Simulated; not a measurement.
Values are calculated unless marked as measured or tabulated.
Species: Ac3+. Configuration: [Rn].

Code: a radial shooting solver on a logarithmic mesh with Libxc functionals. Model: Dirac Kohn-Sham, RPBE, spin-unpolarised, spherical densities, finite nucleus; Fermi nuclear charge, rms radius 5.6697 fm.

Energy parts (eV):
part                       energy
total                  -701315.41
kinetic                 843610.02
electron-nucleus      -1794348.76
Hartree                 261680.79
exchange-correlation    -12257.47

Orbitals (lengths in bohr, moments of r in powers of bohr; <r^-3> diverges for s and p1/2):
\begin{tabular}{lrrr}
orbital & occ. & eigenvalue (eV) & <r^-3> \\ \hline
1s1/2 & 2 & -106782.1 & - \\
2s1/2 & 2 & -19711.67 & - \\
2p1/2 & 2 & -19001.49 & - \\
2p3/2 & 4 & -15752.24 & 31330 \\
3s1/2 & 2 & -4931.027 & - \\
3p1/2 & 2 & -4605.300 & - \\
3p3/2 & 4 & -3863.380 & 7660 \\
3d3/2 & 4 & -3336.062 & 1358 \\
3d5/2 & 6 & -3182.968 & 1065 \\
4s1/2 & 2 & -1241.397 & - \\
4p1/2 & 2 & -1095.555 & - \\
4p3/2 & 4 & -905.5310 & 1980 \\
4d3/2 & 4 & -670.0291 & 326.2 \\
4d5/2 & 6 & -634.7895 & 249.2 \\
4f5/2 & 6 & -326.2295 & 59.82 \\
4f7/2 & 8 & -317.3535 & 56.22 \\
5s1/2 & 2 & -283.0835 & - \\
5p1/2 & 2 & -228.1301 & - \\
5p3/2 & 4 & -185.5419 & 441.6 \\
5d3/2 & 4 & -105.1731 & 58.22 \\
5d5/2 & 6 & -98.9963 & 43.87 \\
5f5/2 & 0 & -21.0314 & 3.735 \\
5f7/2 & 0 & -20.5132 & 3.421 \\
6s1/2 & 2 & -61.7604 & - \\
6p1/2 & 2 & -46.3181 & - \\
6p3/2 & 4 & -39.2917 & 71.63 \\
7s1/2 & 0 & -20.4092 & - \\
\end{tabular}

The highest occupied level is 6p3/2 at -39.292 eV. The density falls to 0.001 e/bohr^3 at r = 3.70 bohr. For comparison, the ionisation energy in NIST's Atomic Spectra Database is 45 eV (semi-empirical). In exact Kohn-Sham theory the highest level is minus the ionisation energy, but local and semilocal functionals leave it too shallow, through self-interaction and a potential that decays too fast; potentials with the right tail come closer. The electron density at the nucleus is 4.85e+06 e/bohr^3.

Time and hardware: the run behind this took 0.23 s of wall time on one thread of Intel Xeon Platinum 8488C. The host was shared, so the time is rough.
